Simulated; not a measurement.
Question: Charge is removed step by step from the 2s1/2 level of Ru31+, starting from [Ne] 3s2 3p1. Code: a radial shooting solver on a logarithmic mesh with Libxc functionals. Model: Dirac Kohn-Sham, PBEsol, spin-unpolarised, spherical densities, finite nucleus; open shells are shared between the two j in proportion to 2j + 1; Fermi nuclear charge, rms radius 4.4809 fm. At the starting occupation the eigenvalue is -4749.0 eV. Estimate the energy to remove one whole electron from this level, the eigenvalue at the end, and how far E(n) bends from a straight line.

Answer: Delta-SCF 4827.7 eV; final eigenvalue -4906.5 eV; the deviation from the straight line is -19.676 eV at 0.5 electron removed, the largest on the grid computed. Slater's transition state (half an electron removed) gives 4827.6 eV. Integrating minus the eigenvalue over the occupation (Janak's theorem) gives 4827.7 eV. The mean slope of the eigenvalue, de/dn, is 157 eV per electron.

Timing: 9 timed runs behind this took 0.06 s of wall time each, on one thread (processor not recorded).
